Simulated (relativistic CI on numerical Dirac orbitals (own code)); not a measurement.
Forbidden lines of Ts LXXXII

Computed by Dirac-Coulomb-Breit CI, KLI orbitals optimised for each configuration, a model potential for QED, unscaled Slater integrals (own radial code, finite nucleus).

Configurations in the expansion (outside the closed core [Ar] 3d10): 4s2 4p6, 4s2 4p5 4d, 4s2 4p5 4f, 4s 4p6 4d, 4s 4p6 4f, 4s2 4p5 5s, 4s2 4p5 5p, 4p6 4d 4f, 4s2 4p5 5d, 4s 4p6 5s, 4s2 4p5 5f, 4s2 4p5 5g, 4s 4p6 5p, 4s2 4p5 6s, 4s 4p6 5d, 4p6 4f 5s, 4s2 4p5 6p, 4s 4p6 5f, 4s2 4p5 6d, 4s 4p6 5g, 4s2 4p5 6f, 4p6 4d2, 4p5 4d3, 4p5 4d2 4f, 4p5 4d2 5s, 4p5 4d2 5p, 4p6 4f2, 4p5 4d 4f2, 4p5 4f3, 4p5 4f2 5s, 4p5 4f2 5p, 4p6 4d 5s, 4p5 4d 4f 5s, 4p5 4d 5s2, 4p5 4d 5s 5p. Double excitations out of closed p, d and f shells are left out; levels of such configurations are missing from the list, as are those of other unlisted configurations, and high levels can miss mixing partners. These lack a partner that the ground configuration has and come out too high: 4s2 4p5 5d, 4s2 4p5 5f, 4s2 4p5 5g, 4s2 4p5 6s, 4s2 4p5 6p.

```csv
λ vac (Å),Lower,Upper,Type,A (s⁻¹),gf,Branching (%)
5.8077,4s2 4p6 1S_0 [1],4s2 4p5 4f 3F_2 [29],E2,7.16e+10,1.81e-03,2.0
6.1196,4s 4p6 4d 1D_2 [25],4p6 4d2 1S_0 [92],E2,1.16e+11,6.53e-04,n/a
6.1274,4s 4p6 4d 3D_3 [24],4p6 4d2 1D_2 [91],E2,2.34e+10,6.59e-04,n/a
6.1326,4s 4p6 4d 3D_1 [22],4p6 4d2 3P_1 [81],E2,5.19e+10,8.78e-04,n/a
6.1428,4s 4p6 4d 3D_1 [22],4p6 4d2 3P_2 [78],E2,3.87e+10,1.09e-03,n/a
6.1487,4s 4p6 4d 3D_3 [24],4p6 4d2 3F_4 [90],E2,7.30e+10,3.73e-03,n/a
6.1566,4s 4p6 4d 3D_2 [23],4p6 4d2 1G_4 [80],E2,5.04e+10,2.58e-03,n/a
6.1656,4s 4p6 4d 3D_2 [23],4p6 4d2 3P_2 [78],E2,1.72e+10,4.91e-04,n/a
6.1668,4s 4p6 4d 3D_1 [22],4p6 4d2 3F_3 [76],E2,2.25e+10,8.97e-04,n/a
6.1746,4s 4p6 4d 1D_2 [25],4p6 4d2 1D_2 [91],E2,9.01e+10,2.57e-03,n/a
6.1898,4s 4p6 4d 3D_2 [23],4p6 4d2 3F_3 [76],E2,3.58e+10,1.44e-03,n/a
6.1962,4s 4p6 4d 1D_2 [25],4p6 4d2 3F_4 [90],E2,3.73e+10,1.93e-03,n/a
6.1988,4s 4p6 4f 3F°_4 [36],4p6 4d 4f 3H°_6 [194],E2,5.46e+10,4.09e-03,n/a
6.2008,4s 4p6 4f 3F°_4 [36],4p6 4d 4f 3F°_4 [193],E2,2.46e+10,1.27e-03,n/a
6.2259,4s 4p6 4f 1F°_3 [37],4p6 4d 4f 3F°_4 [193],E2,2.87e+10,1.50e-03,n/a
6.8165,4s 4p6 4d 3D_3 [24],4p6 4d2 3P_1 [81],E2,3.03e+10,6.34e-04,n/a
6.8165,4s 4p6 4d 3D_2 [23],4p6 4d2 3P_0 [73],E2,6.41e+10,4.46e-04,n/a
6.8181,4s 4p6 4d 3D_3 [24],4p6 4d2 1G_4 [80],E2,1.21e+10,7.57e-04,n/a
6.8292,4s 4p6 4d 3D_3 [24],4p6 4d2 3P_2 [78],E2,2.54e+10,8.87e-04,n/a
6.8415,4s 4p6 4f 3F°_4 [36],4p6 4d 4f 3P°_2 [129],E2,2.51e+10,8.79e-04,n/a
6.8578,4s 4p6 4d 3D_1 [22],4p6 4d2 3F_2 [72],E2,1.99e+10,7.02e-04,n/a
6.8588,4s 4p6 4d 3D_3 [24],4p6 4d2 3F_3 [76],E2,1.88e+10,9.30e-04,n/a
6.8693,4s 4p6 4f 3F°_4 [36],4p6 4d 4f 3F°_3 [127],E2,2.26e+10,1.12e-03,n/a
6.8765,4s 4p6 4d 1D_2 [25],4p6 4d2 1G_4 [80],E2,2.12e+10,1.35e-03,n/a
6.8852,4s 4p6 4f 1F°_3 [37],4p6 4d 4f 3H°_5 [128],E2,1.91e+10,1.49e-03,n/a
6.8862,4s 4p6 4d 3D_2 [23],4p6 4d2 3F_2 [72],E2,4.32e+10,1.53e-03,n/a
6.8910,4s 4p6 4f 3F°_4 [36],4p6 4d 4f 3G°_4 [125],E2,1.66e+10,1.06e-03,n/a
6.9180,4s 4p6 4d 1D_2 [25],4p6 4d2 3F_3 [76],E2,1.05e+10,5.26e-04,n/a
6.9183,4s 4p6 4f 3F°_2 [34],4p6 4d 4f 3H°_4 [115],E2,2.00e+10,1.29e-03,n/a
6.9220,4s 4p6 4f 1F°_3 [37],4p6 4d 4f 3G°_4 [125],E2,1.31e+10,8.47e-04,n/a
6.9347,4s 4p6 4f 3F°_3 [35],4p6 4d 4f 3H°_4 [115],E2,9.97e+09,6.47e-04,n/a
6.9439,4s2 4p5 4d 3P°_0 [2],4s2 4p5 5s 3P°_2 [26],E2,4.72e+09,1.71e-04,5.0
6.9614,4s2 4p5 4d 3F°_2 [18],4s2 4p5 5s 3P°_0 [58],E2,4.59e+10,3.33e-04,12.8
6.9921,4s2 4p5 4d 3P°_1 [3],4s2 4p5 5s 3P°_2 [26],E2,1.30e+10,4.76e-04,13.8
6.9990,4s2 4p5 4d 3F°_3 [4],4s2 4p5 5s 3P°_2 [26],E2,1.29e+10,4.75e-04,13.8
7.0113,4s2 4p5 4d 3D°_2 [5],4s2 4p5 5s 3P°_2 [26],E2,1.59e+10,5.87e-04,16.9
7.8767,4s2 4p5 4d 3P°_2 [20],4s2 4p5 5s 3P°_0 [58],E2,4.79e+10,4.45e-04,13.3
7.8794,4s2 4p5 4d 3F°_4 [6],4s2 4p5 5s 3P°_2 [26],E2,2.93e+10,1.36e-03,31.2
7.9044,4s2 4p5 4d 1D°_2 [7],4s2 4p5 5s 3P°_2 [26],E2,4.59e+09,2.15e-04,4.9
7.9546,4s2 4p5 4d 3D°_3 [8],4s2 4p5 5s 3P°_2 [26],E2,1.27e+10,6.02e-04,13.5
10.099,4s2 4p5 4d 3F°_4 [6],4s2 4p5 4d 3F°_3 [21],M1,8.53e+09,9.13e-04,26.1
10.136,4s2 4p5 4d 3F°_4 [6],4s2 4p5 4d 3P°_2 [20],E2,5.14e+09,3.96e-04,21.5
10.178,4s2 4p5 4d 1D°_2 [7],4s2 4p5 4d 3P°_2 [20],M1,5.12e+09,3.98e-04,21.5
10.212,4s2 4p5 4d 3F°_3 [4],4s2 4p5 4d 3F°_2 [18],M1,9.15e+09,7.15e-04,31.2
10.223,4s2 4p5 4d 3D°_3 [8],4s2 4p5 4d 3F°_3 [21],M1,3.63e+09,3.98e-04,11.1
```

Terms are leading LS components. Brackets give the number of a level in order of energy, since labels repeat. The list gives strong lines, with weight on those to low levels, among the lowest 400 of 2891 levels, so that lines to higher ones, which can be the strongest, are missing. Levels whose partners in the same complex of configurations lie outside the list can be far off, and so can their lines. Rates are taken at the computed energies, electric ones in the length gauge.

At this charge energies of transitions that change n are usually good to better than 1 %, and those within a shell (Δn = 0) to a few per cent.

(1) From the table, what is the radiative lifetime of 4s2 4p5 5s 3P°_2?

## Answers

(1) The listed rates from this level add up to about 9.32e+10 s⁻¹, 99 % of its decay; with all channels τ = 1.06e-11 s.

LS names give the leading component of a level, which can be under half, so a name can repeat, a term be missing and a line seem to break the LS rules.

Cost: the run behind this took 6.3 s on one thread of Intel Xeon Platinum 8375C (Ice Lake). The host was shared with other jobs.
